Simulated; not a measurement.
Sb, 51 electrons, occupied as [Kr] 4d10 5s2 5p3 (the NIST ground configuration).

Method: non-relativistic Kohn-Sham, LDA (Slater exchange, Perdew-Wang correlation), spin-polarised, spherical densities, point nucleus; open shells are filled with parallel spins first (spin-orbit coupling, left out, can overturn this in heavy ions); relativity is left out, which matters for an element this heavy; computed with a radial shooting solver on a logarithmic mesh with Libxc functionals.

Energy parts (hartree):
| part | energy |
|---|---|
| total | -6310.39782 |
| kinetic | 6306.90952 |
| electron-nucleus | -15001.82885 |
| Hartree | 2545.15065 |
| exchange-correlation | -160.62913 |

Orbitals (lengths in bohr, moments of r in powers of bohr; r(max) is where P^2 peaks):
orbital  occ.  eigenvalue (hartree)   <1/r>   r(max)      <r^4>
1s up       1             -1070.815   50.43  0.01976  3.588e-06
1s down     1             -1070.813   50.43  0.01976  3.588e-06
2s up       1             -159.1630   11.54   0.1094  0.0006432
2s down     1             -159.1618   11.54   0.1094  0.0006432
2p up       3             -149.2059   11.56  0.08550  0.0004198
2p down     3             -149.2040   11.56  0.08550  0.0004198
3s up       1             -31.09009   4.174   0.3131    0.02784
3s down     1             -31.08787   4.174   0.3131    0.02784
3p up       3             -26.94812   4.101   0.2994    0.02690
3p down     3             -26.94571   4.101   0.2994    0.02690
3d up       5             -19.23172   3.966   0.2446    0.02246
3d down     5             -19.22951   3.966   0.2446    0.02245
4s up       1              -5.04324   1.679   0.7493     0.8670
4s down     1              -5.03826   1.680   0.7494     0.8639
4p up       3              -3.64056   1.572   0.7735      1.135
4p down     3              -3.63487   1.573   0.7735      1.126
4d up       5              -1.29376   1.300   0.8429      2.796
4d down     5              -1.28323   1.305   0.8424      2.686
5s up       1              -0.46486  0.5576    1.974      58.05
5s down     1              -0.40637  0.5616    1.952      59.82
5p up       3              -0.20501  0.4438    2.352      157.6
5p down     0              -0.14764  0.4327    2.350      203.7

The highest occupied level is 5p up at -5.579 eV. Spin moment in Bohr magnetons: 3. Summed over all electrons, <r^2> = 62.33 bohr^2, which gives a Langevin (diamagnetic) susceptibility term of -49.4 x 10^-6 cm^3/mol. The density falls to 0.001 e/bohr^3 at r = 4.70 bohr.

The run behind this took 0.19 s of wall time on one thread (processor not recorded).
